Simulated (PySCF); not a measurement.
NICS in isomers of C7H4FN.

NICS = −σ at a ghost point: NICS(0) at the centroid of the ring atoms, NICS(1) 1 Å to either side along the normal of their mean plane, zz for the tensor component along that normal. Level: GIAO PBE0/pcSseg-1 (PySCF, non-relativistic, gas phase) on the GFN2-xTB geometries, one conformer each. Atom numbers follow the mapped SMILES.

Question: Order these rings by mean NICS(1)zz, lowest (most negative) first (ppm).
A. ring C3–C4–C5–C6–C7–C8 in `[N:1]#[C:2][c:3]1[cH:4][cH:5][cH:6][cH:7][c:8]1[F:9]`
B. ring C4–C5–C6–C7–C8 in `[N:1]#[C:2]/[CH:3]=[C:4]1/[CH:5]=[CH:6][CH:7]=[C:8]1[F:9]`
C. ring C5–C6–C7–C9 in `[N:1]#[C:2][C:3]1=[CH:4][C@@H:5]2[CH:6]=[C:7]([F:8])[C@H:9]12`

Answer: A (-27.1), C (-3.7), B (8.0).

```
                     SMILES                                                    ring  NICS(0)  NICS(1)  NICS(1)zz   HOMA  rms pucker (Å)  ring atoms with four or more neighbours
               N#Cc1ccccc1F        6-membered carbocycle; formal bonds all aromatic    -10.3    -11.3      -27.1   0.99            0.00                                        0
N#CC1=C[C@@H]2C=C(F)[C@H]12  4-membered carbocycle; formal bonds 1 double, 3 single     -9.4     -3.0       -3.7      –            0.00                                        2
          N#C/C=C1/C=CC=C1F  5-membered carbocycle; formal bonds 2 double, 3 single      3.1      0.1        8.0  -0.05            0.00                                        0
```

NICS(0) gives the same order. The isotropic NICS(1) gives the same order. HOMA uses Krygowski's 1993 parameters; it is left out where a ring has a four-coordinate atom, a triple bond, no multiple bond or a kind of bond without parameters. NICS(1) and NICS(1)zz are means over the two faces.

Timing: 3 timed runs behind this (PBE0/pcSseg-1 NMR shielding; inputs of 13 atoms) took 29 to 69 s of wall time each, on one thread of Arm Neoverse V2 or Intel Xeon at 2.5 GHz (where recorded). Some machines were shared, so the times are rough.
